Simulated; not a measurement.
H3FSi2, SMILES `F[Si][SiH3]` (lower singlet) (charge 0, multiplicity 1). This singlet lies 1.07 eV below the relaxed triplet at the level frozen-core CCSD(T)/cc-pVTZ.

Cartesian coordinates (Å):
SMILES: F[Si][SiH3]
```xyz
6

F      2.4173     0.5083    -0.3470
Si     1.6754    -0.7566     0.3338
Si    -0.6334    -0.0210     0.0329
H     -1.3618    -1.0628    -0.7520
H     -0.8087     1.2955    -0.6419
H     -1.2888     0.0366     1.3742
```
Charge 0, spin multiplicity 1.

The restricted HF start is unstable towards unrestricted orbitals.

**Question.** Give the natural occupations of the active orbitals, the CASSCF energy and the corrected energy for the program with frozen-core SC-NEVPT2@CASSCF(2e,2o)/cc-pVTZ // PBE0-D3(BJ)/def2-TZVP.

**Answer.** 
* **natural occupations**: 1.91, 0.09
* **CASSCF energy**: -679.1321 Ha
* **corrected energy**: -679.5850 Ha
